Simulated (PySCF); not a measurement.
An unknown gives this computed stick spectrum. Level of theory: PySCF, TDDFT B3LYP/def2-SVPD, vertical, gas phase, core orbitals frozen in the response. Geometries: GFN2-xTB, one conformer each. The highest level found (7.44 eV, f 0.0011 so far) is left out, since the window may have cut off a degenerate partner.

```json
{"state": "S1", "λ (nm)": "205.0", "f": "0.0000"}
{"state": "S2", "λ (nm)": "199.6", "f": "0.0024"}
{"state": "S3", "λ (nm)": "199.6", "f": "0.0023"}
{"state": "S4", "λ (nm)": "183.4", "f": "0.0017"}
{"state": "S5", "λ (nm)": "183.4", "f": "0.0017"}
{"state": "S6", "λ (nm)": "167.2", "f": "0.0018"}
{"state": "S7", "λ (nm)": "167.2", "f": "0.0018"}
```

Question: Which structure fits?
A. `CC#C[SiH3]`
B. `[SiH2](N)[SiH3]`
C. `[SiH3]C1C=C1`
D. `C#CCC#P`

Answer: A. Its S1, at 6.05 eV, is the highest among the candidates; the nearest of the others has S1 at 5.60 eV. S1 is HOMO-1/HOMO→LUMO/LUMO+1 (≥82%). Löwdin shares by element: HOMO (one of a set within 0.03 eV) carbon 84%, silicon 6%; LUMO (one of a set within 0.03 eV) carbon 54%, silicon 25% (atoms not listed hold the other 21%). At the same level the other candidates give, for their lowest levels:
- `[SiH3]C1C=C1`: 229 nm (f 0.028); 200 nm (f 0.007); 196 nm (f 0.001); 182 nm (f 0.004); 182 nm (f 0.056); T1 3.71 eV; HOMO -6.72, LUMO -0.60 eV
- `C#CCC#P`: 283 nm (f 0.000); 266 nm (f 0.002); 266 nm (f 0.000); 220 nm (f 0.000); 216 nm (f 0.056); T1 3.36 eV; HOMO -7.36, LUMO -1.39 eV
- `N[SiH2][SiH3]`: 222 nm (f 0.005); 192 nm (f 0.010); 185 nm (f 0.013); 178 nm (f 0.021); 176 nm (f 0.059); T1 5.29 eV; HOMO -7.15, LUMO -0.46 eV

Orbitals of the list HOMO-3 to LUMO+2 that lie within 0.01 eV of each other are written together with a slash and their weights summed (≥ marks a lower bound); for degenerate orbitals outside that list single weights are arbitrary.
Triplets come from the Tamm–Dancoff approximation.

Time and hardware: 4 timed runs behind this (TDDFT B3LYP/def2-SVPD; inputs of 8 to 10 atoms) needed 7 to 21 s of wall time each, on one thread of Arm Neoverse N1 (where recorded). Some hosts were shared with other jobs.
